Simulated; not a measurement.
Results of a calculation; reference values are marked as such.
Question: Coherent X-ray form factor from a spherical all-electron density. Code: a radial shooting solver on a logarithmic mesh with Libxc functionals. Model: Dirac Kohn-Sham, PBEsol, spin-unpolarised, spherical densities, finite nucleus; Fermi nuclear charge, rms radius of each element as measured or else 0.836 A^(1/3) + 0.57 fm.

| sin(theta)/lambda (1/angstrom) | f0 (electrons) |
|---|---|
| 0.05 | 98.144 |
| 0.1 | 95.708 |
| 0.15 | 92.035 |
| 0.2 | 87.577 |
| 0.25 | 82.772 |
| 0.3 | 77.968 |
| 0.4 | 69.160 |
| 0.5 | 61.836 |
| 0.6 | 55.860 |
| 0.8 | 46.768 |
| 1 | 40.139 |
| 1.25 | 33.877 |
| 1.5 | 28.861 |
| 2 | 21.147 |

The species is in the configuration that NIST lists as its ground one. Which atom or ion scatters so?

Answer: The nobelium ion No3+, [Rn] 5f13. Extrapolating in s^2 from the first two rows gives f0(0) = 99.0, near the electron count 99; among species with that count, the fall with angle is slower the higher Z, and the table is that of Z = 102; from so few rows the species is fixed only to a neighbour or two.

Time and hardware: the run behind this took 0.3 s of wall time on one thread of Arm Neoverse N1. The host was shared with other jobs.
